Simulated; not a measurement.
Reactions of C2H6N2OSi (`N=CC(=N)O[SiH3]`).

Calculated with an electronic-structure code (gas phase, PBE0-D4/def2-TZVP geometries, no zero-point term in ΔE). CBS: MP2 limit from def2 TZ/QZ plus the TZ coupled-cluster correction, frozen cores. This one scheme is used for every species, atoms too. Functionals use def2-TZVPP. Open shells (•) are unrestricted, without spin–orbit coupling. Spin–orbit coupling would lower the free atoms: a little for C, O, Si. Each species was taken in one conformer, which may not be the lowest.

| reaction | ωB97M-V (eV) | r2SCAN-D4 (eV) | PBE-D4 (eV) | CCSD(T)/CBS(def2) (eV) |
| --- | --- | --- | --- | --- |
| `N=CC(=N)O[SiH3]` + NH₃ → `N=C(N)O[SiH3]` + `C=N` | 0.07 | 0.06 | 0.10 | 0.14 |
| `N=CC(=N)O[SiH3]` → `N#CC(N)O[SiH3]` | 0.06 | 0.19 | 0.24 | 0.02 |
| `N=CC(=N)O[SiH3]` → `NC1=C(O)[SiH2]N1` | 0.73 | 0.71 | 0.59 | 0.78 |
| `N=CC(=N)O[SiH3]` + H–F → `N=C(F)O[SiH3]` + `C=N` | 0.42 | 0.41 | 0.48 | 0.58 |
| `N=CC(=N)O[SiH3]` → 2 C• + 6 H• + 2 N• + O• + Si• | 48.35 | 48.08 | 49.64 | 48.05 |

Largest T1 diagnostic: 0.014, for `N=CC(=N)O[SiH3]`.

Wall times of runs on species here (2 to 12 atoms): PBE-D4/def2-TZVPP single point (8 runs), 0.2 to 6 s each; CCSD(T)/def2-TZVPP single point (8 runs), 0.25 s to 5.3 min each. They ran on 2 to 4 threads of various AMD EPYC, Arm Neoverse and Intel Xeon processors (where recorded). Some hosts were shared with other jobs. The program was a development build.
